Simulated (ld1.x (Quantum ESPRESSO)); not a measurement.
# Configuration tests for actinium (TM)

ld1.x (Quantum ESPRESSO) 7.5 input, shortened:

```
&input
   title='Ac', zed=89., rel=1, dft='WC', iswitch=3,
   config='[Rn] 5f-2 6d1 7s2 7p0'
 /
 &inputp
   pseudotype=2, tm=.true., lloc=2,
   nlcc=.true., rcore=2.70
 /
4
7S  1  0   2.00   0.00  2.85  2.85  0.0
7P  2  1   0.00   0.00  4.00  4.00  0.0
5F  4  3  -2.00   0.49  3.45  3.45  0.0
6D  3  2   1.00   0.00  4.20  4.20  0.0
 &test
   configts(1)='6d1 7s2 7p0'
 /
```

Energies are relative to the spin-unpolarised reference configuration 6d1 7s2 7p0; without spin polarisation the order of configurations can differ from experiment.

```json
{"valence configuration": "6d1 7s1 7p0", "charge": "+1", "ΔE all-electron (eV)": "6.295", "error AE − PS (meV)": "-35"}
{"valence configuration": "6d1 7s0 7p0", "charge": "+2", "ΔE all-electron (eV)": "17.482", "error AE − PS (meV)": "-100"}
{"valence configuration": "6d1 7s1.5 7p0", "charge": "+0.5", "ΔE all-electron (eV)": "2.558", "error AE − PS (meV)": "-11"}
{"valence configuration": "6d0 7s2 7p1", "charge": "0", "ΔE all-electron (eV)": "1.466", "error AE − PS (meV)": "-25"}
{"valence configuration": "6d1 7s0 7p1", "charge": "+1", "ΔE all-electron (eV)": "9.912", "error AE − PS (meV)": "+196"}
{"valence configuration": "6d0 7s2 7p0", "charge": "+1", "ΔE all-electron (eV)": "5.156", "error AE − PS (meV)": "-179"}
{"valence configuration": "6d2 7s0 7p0", "charge": "+1", "ΔE all-electron (eV)": "7.575", "error AE − PS (meV)": "-20"}
```

Levels in the configuration 6d1 7s1.5 7p0:

```
level  all-electron (eV)  pseudo (eV)
   6d             -4.775       -4.847
   7s             -6.279       -6.315
```

These tests converged, but a pseudo level misses the all-electron one widely, so the file describes the atom poorly there or has found another state: 6d1 7s0 7p0: empty 7p by 2.3 eV (a node warning on the way).

Note: ghost states, extra bound levels that the all-electron valence spectrum of the same l lacks: s at -6.7 eV, f at -4.1 eV. A true bound ghost makes a file unfit for plane-wave use.

The run behind this took 2.3 s (wall time) on one thread (processor not recorded).
